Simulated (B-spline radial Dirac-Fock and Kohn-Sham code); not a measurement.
Compton profile of Lr⁷⁵⁺

System: the Lr⁷⁵⁺ ion, [Ar] 3d10.

Method: the impulse approximation on Dirac-Fock orbitals of the configuration average with a finite nucleus. Computed with a radial B-spline solver. pz is in atomic units of momentum; subshell profiles are per electron, for a selection of subshells; open shells are spread over both j values by their weights.

```
pz  J total   J 2s1/2   J 2p3/2   J 3s1/2   J 3d5/2
 7   0.5559    0.0201    0.0132    0.0278    0.0209
10   0.4969    0.0181    0.0131    0.0163    0.0204
14   0.4009    0.0149    0.0127   0.00709    0.0183
20   0.2652   0.00995    0.0113   0.00385    0.0126
29   0.1381   0.00447   0.00838   0.00332   0.00511
41  0.06377   0.00129   0.00459   0.00119   0.00119
58  0.02627  0.000527   0.00165  0.000180  0.000159
83  0.01024  0.000486  0.000366  0.000115  1.27e-05
```

Q: What is the peak value J(0), and which subshell contributes most to it?

A: J(0) = 0.6139. The 3d5/2 subshell gives the largest part, 21 %.

Mean momentum ⟨p⟩ by subshell (a.u.): 1s1/2 142, 2s1/2 50.2, 2p1/2 64.3, 2p3/2 47.5, 3s1/2 24.9, 3p1/2 29.4, 3p3/2 24.6, 3d3/2 29.2, 3d5/2 27.9.
